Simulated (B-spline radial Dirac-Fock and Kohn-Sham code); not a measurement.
**Radiative decay of the 3d3/2 hole in Th³⁺**

System: thorium as Th³⁺ in the configuration [Rn] 5f1.

The computed values come from a radial atomic solver: a relativistic independent-particle model: LDA orbitals of the hole state, radiative multipoles to third order, Auger rates from the Coulomb interaction with a continuum orbital, Dirac-Fock energies.

```
 line  multipole  energy (eV)  rate (s⁻¹)  share (%)
  Mζ2         E1       2315.6    9.26e+12       3.95
M4-N3         E1       2519.4    8.48e+11      0.362
   Mβ         E1       3148.2    2.20e+14       94.0
M4-O2         E1       3257.2    2.08e+12      0.890
M4-O3         E1       3303.3    1.92e+11     0.0819
M4-P2         E1       3466.7    3.82e+11      0.163
M4-O6         E1       3493.3    1.29e+12      0.551
```

The listed lines hold 100.0 % of the radiative rate. The radiative width is 0.154 eV in the length form and 0.155 eV in the velocity form; the two differ because the transition energies are not eigenvalue differences of the potential that gave the orbitals.
